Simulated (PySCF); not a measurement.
A series of related molecules.

All values: CAM-B3LYP/def2-SVPD (PySCF) at GFN2-xTB geometries, gas phase, one conformer each. Core orbitals are frozen in the response; Δα² is half the sum of the squared differences of the principal polarisabilities.

**Question.** Rank by dipole moment, lowest first.
A. `[CH3:1][S:2](=[O:3])(=[O:4])[c:5]1[cH:6][cH:7][s:8][cH:9]1` with C1–S2–C5–C6 -81°
B. `[CH2:1]=[CH:2][c:3]1[cH:4][cH:5][s:6][cH:7]1` with C1–C2–C3–C4 0°
C. `[SiH3:1][S:2][c:3]1[cH:4][cH:5][s:6][cH:7]1` with Si1–S2–C3–C4 -177°
D. `[CH3:1][C:2](=[O:3])[O:4][c:5]1[cH:6][cH:7][s:8][cH:9]1` with C1–C2–O4–C5 179°, C2–O4–C5–C6 179°
E. `N#Cc1ccsc1` (3-cyanothiophene)
F. `[CH3:1][O:2][c:3]1[cH:4][cH:5][s:6][cH:7]1` with C1–O2–C3–C4 179°

**Answer.** B (0.32 D), C (0.83 D), F (1.05 D), D (2.33 D), E (4.29 D), A (5.07 D).

**Question.** Rank by HOMO energy, lowest first.
A. `N#Cc1ccsc1`
B. `CC(=O)Oc1ccsc1`
C. `CS(=O)(=O)c1ccsc1`
D. `[SiH3]Sc1ccsc1`
E. `c1(N([SiH3])[SiH3])ccsc1`
F. `C=Cc1ccsc1`

**Answer.** C (-9.02 eV), A (-8.89 eV), B (-8.13 eV), F (-7.65 eV), D (-7.51 eV), E (-7.32 eV).

**Question.** Rank by mean static polarisability, highest first.
A. `CS(=O)(=O)c1ccsc1`
B. `[SiH3]N([SiH3])C1=CSC=C1`
C. `COC1=CSC=C1`
D. `CC(=O)OC1=CSC=C1`
E. `[SiH3]Sc1ccsc1`
F. `s1cc(SC(F)(F)F)cc1`

**Answer.** B (17.94 Å³), E (16.39 Å³), A (14.74 Å³), F (14.25 Å³), D (13.75 Å³), C (11.69 Å³).

All values together:

```json
{"SMILES": "CC(=O)Oc1ccsc1", "formula": "C6H6O2S", "μ (D)": "2.33", "HOMO (eV)": "-8.13", "LUMO (eV)": "0.46", "α (Å³)": "13.75", "Δα (Å³)": "8.05", "electrons": "74", "α per electron (Å³)": "0.186"}
{"SMILES": "C=Cc1ccsc1", "formula": "C6H6S", "μ (D)": "0.32", "HOMO (eV)": "-7.65", "LUMO (eV)": "0.26", "α (Å³)": "13.34", "Δα (Å³)": "9.90", "electrons": "58", "α per electron (Å³)": "0.230"}
{"SMILES": "CS(=O)(=O)c1ccsc1", "formula": "C5H6O2S2", "μ (D)": "5.07", "HOMO (eV)": "-9.02", "LUMO (eV)": "-0.26", "α (Å³)": "14.74", "Δα (Å³)": "6.47", "electrons": "84", "α per electron (Å³)": "0.175"}
{"SMILES": "[SiH3]Sc1ccsc1", "formula": "C4H6S2Si", "μ (D)": "0.83", "HOMO (eV)": "-7.51", "LUMO (eV)": "0.46", "α (Å³)": "16.39", "Δα (Å³)": "9.08", "electrons": "76", "α per electron (Å³)": "0.216"}
{"SMILES": "N#Cc1ccsc1", "formula": "C5H3NS", "μ (D)": "4.29", "HOMO (eV)": "-8.89", "LUMO (eV)": "-0.47", "α (Å³)": "11.49", "Δα (Å³)": "8.12", "electrons": "56", "α per electron (Å³)": "0.205"}
{"SMILES": "FC(F)(F)Sc1ccsc1", "formula": "C5H3F3S2", "μ (D)": "2.32", "HOMO (eV)": "-8.78", "LUMO (eV)": "-0.09", "α (Å³)": "14.25", "Δα (Å³)": "6.72", "electrons": "92", "α per electron (Å³)": "0.155"}
{"SMILES": "CSc1ccsc1", "formula": "C5H6S2", "μ (D)": "0.98", "HOMO (eV)": "-7.24", "LUMO (eV)": "0.61", "α (Å³)": "14.26", "Δα (Å³)": "8.19", "electrons": "68", "α per electron (Å³)": "0.210"}
{"SMILES": "COc1ccsc1", "formula": "C5H6OS", "μ (D)": "1.05", "HOMO (eV)": "-7.62", "LUMO (eV)": "0.82", "α (Å³)": "11.69", "Δα (Å³)": "5.97", "electrons": "60", "α per electron (Å³)": "0.195"}
{"SMILES": "[SiH3]N([SiH3])c1ccsc1", "formula": "C4H9NSSi2", "μ (D)": "0.84", "HOMO (eV)": "-7.32", "LUMO (eV)": "0.61", "α (Å³)": "17.94", "Δα (Å³)": "8.16", "electrons": "84", "α per electron (Å³)": "0.214"}
```

Conformers: `[CH3:1][C:2](=[O:3])[O:4][c:5]1[cH:6][cH:7][s:8][cH:9]1` with C1–C2–O4–C5 179°, C2–O4–C5–C6 179°; `[CH2:1]=[CH:2][c:3]1[cH:4][cH:5][s:6][cH:7]1` with C1–C2–C3–C4 0°; `[CH3:1][S:2](=[O:3])(=[O:4])[c:5]1[cH:6][cH:7][s:8][cH:9]1` with C1–S2–C5–C6 -81°; `[SiH3:1][S:2][c:3]1[cH:4][cH:5][s:6][cH:7]1` with Si1–S2–C3–C4 -177°; `[F:1][C:2]([F:3])([F:4])[S:5][c:6]1[cH:7][cH:8][s:9][cH:10]1` with C2–S5–C6–C7 -91°; `[CH3:1][S:2][c:3]1[cH:4][cH:5][s:6][cH:7]1` with C1–S2–C3–C4 -179°; `[CH3:1][O:2][c:3]1[cH:4][cH:5][s:6][cH:7]1` with C1–O2–C3–C4 179°.

**Question.** How closely does the mean polarisability follow the number of electrons in this set?

**Answer.** The correlation coefficient is 0.69; α per electron runs from 0.155 to 0.230 Å³.

Run times: 9 timed runs behind this (TDDFT CAM-B3LYP/def2-SVPD; inputs of 10 to 17 atoms) took 23 to 87 s of wall time each (median 39 s), on one thread (processor not recorded).
